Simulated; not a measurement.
Results of a calculation; reference values are marked as such.
All-electron atom: Pr4+ in [Xe] 4f1. Level of theory: non-relativistic Kohn-Sham, exchange-only PBE, spin-unpolarised, spherical densities, point nucleus; relativity is left out, which matters for an element this heavy (a radial shooting solver on a logarithmic mesh with Libxc functionals).

Normalised radial functions P(r) = r R(r), r in bohr:

| r | 3d | 4d | 4f |
|---|---|---|---|
| 0.001333 | 0.0000 | 0.0000 | 0.0000 |
| 0.002069 | 0.0001 | 0.0000 | 0.0000 |
| 0.003239 | 0.0002 | 0.0001 | 0.0000 |
| 0.005029 | 0.0009 | 0.0004 | 0.0000 |
| 0.007871 | 0.0031 | 0.0015 | 0.0000 |
| 0.01232 | 0.0109 | 0.0052 | 0.0000 |
| 0.01913 | 0.0359 | 0.0170 | 0.0002 |
| 0.02994 | 0.1126 | 0.0531 | 0.0010 |
| 0.04686 | 0.3175 | 0.1487 | 0.0048 |
| 0.07276 | 0.7546 | 0.3470 | 0.0204 |
| 0.1139 | 1.4536 | 0.6333 | 0.0755 |
| 0.1768 | 2.0210 | 0.7328 | 0.2250 |
| 0.2768 | 1.8034 | 0.1825 | 0.5294 |
| 0.4332 | 0.8499 | -0.8840 | 0.9052 |
| 0.6726 | 0.1690 | -1.3090 | 1.0624 |
| 1.053 | 0.0090 | -0.7274 | 0.8275 |
| 1.648 | 0.0001 | -0.1577 | 0.4160 |
| 2.558 | 0.0000 | -0.0105 | 0.1189 |
| 4.004 | 0.0000 | -0.0001 | 0.0136 |
| 6.218 | 0.0000 | 0.0000 | 0.0004 |
| 9.732 | 0.0000 | 0.0000 | 0.0000 |

3d: eigenvalue -976.24 eV, 0 radial nodes, <r> = 0.248 bohr, 90 % of the charge inside 0.387 bohr. 4d: eigenvalue -163.29 eV, 1 radial node at r = 0.301 bohr, <r> = 0.714 bohr, 90 % of the charge inside 1.07 bohr. 4f: eigenvalue -51.259 eV, 0 radial nodes, <r> = 0.897 bohr, 90 % of the charge inside 1.48 bohr.

The run behind this took 0.15 s (wall time) on one thread (processor not recorded).
